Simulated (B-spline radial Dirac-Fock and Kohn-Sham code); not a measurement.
# Characteristic X-ray lines: Bh¹¹⁺

System: bohrium as Bh¹¹⁺, [Rn] 5f10 (tabulated as the ground configuration, which this calculation does not bear out).

The run's input, task.json:

```json
{"items": [{
  "Z": 107,
  "q": 11,
  "cfg": [[1, 0, 2], [2, 0, 2], [2, 1, 6], [3, 0, 2], [3, 1, 6], [3, 2, 10], [4, 0, 2], [4, 1, 6], [4, 2, 10], [4, 3, 14], [5, 0, 2], [5, 1, 6], [5, 2, 10], [5, 3, 10], [6, 0, 2], [6, 1, 6]],
  "A": 270,
  "rrms": 5.9733,
  "do": ["binding"]
}]}
```

Launch: `python xray_run.py task.json out`

Calculated with a radial atomic solver, using ΔSCF Dirac-Fock with Breit, self-energy and vacuum polarisation, finite nucleus, configuration average. A line energy is the difference of two single-hole energies; the list is a selection of electric-dipole transitions between resolved j subshells. No correlation.

```tsv
line	energy (keV)	wavelength (Å)
K-P3	168.839	0.073433
K-P2	168.801	0.073450
K-O3	168.464	0.073597
K-O2	168.309	0.073665
Kβ2' (K-N3)	167.089	0.074202
Kβ2'' (K-N2)	166.526	0.074453
Kβ1 (K-M3)	162.304	0.076390
Kβ3 (K-M2)	160.308	0.077341
Kα1 (K-L3)	144.383	0.085872
Kα2 (K-L2)	136.101	0.091097
L1-P3	33.784	0.36699
L1-P2	33.745	0.36741
```
